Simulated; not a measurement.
Trial structure: Si(Me)2Cl2 (intended: SMILES C[Si](C)(Cl)Cl), flat 2D drawing taken as the geometry.

```xyz
11

C     -1.9677    -0.0001     0.0000
Si    -0.0001    -0.0001     0.0000
C      1.9675    -0.0001     0.0000
Cl    -0.0001    -1.9677     0.0000
Cl    -0.0001     1.9675     0.0000
H     -3.0536    -0.0001     0.0000
H     -1.9677     1.0871     0.0000
H     -1.9677    -1.0855     0.0000
H      3.0546    -0.0001     0.0000
H      1.9675     1.0857     0.0000
H      1.9675    -1.0864     0.0000
```
Charge 0, spin multiplicity 1.

Method: PBE0/def2-TZVP, restricted.

After 32 energy evaluations the energy has fallen by 259.5 kcal/mol and the intended bonds are there. The end point (C2v): minimum.

Final geometry:
```xyz
11

C     -1.5573    -0.1021     0.3675
Si     0.0001     0.1663    -0.5976
C      1.5573    -0.1024     0.3679
Cl     0.0001    -1.1098    -2.2139
Cl     0.0002     2.0937    -1.3233
H     -1.5994     0.5833     1.2176
H     -2.4325     0.0723    -0.2609
H     -1.5990    -1.1278     0.7423
H      1.5991     0.5827     1.2183
H      2.4327     0.0723    -0.2602
H      1.5990    -1.1282     0.7423
```

The run left the plane of its flat start without a push: numerical noise or an electronic solution of lower symmetry broke it. Bonds are judged by distance (1.2 times the sum of covalent radii, 1.32 for bridging hydrogen, 1.5 where pieces are held stiffly; atoms across a flat four-ring of two O, N, S or halogen bridges, and doubly bridged s-block atoms, are not joined).
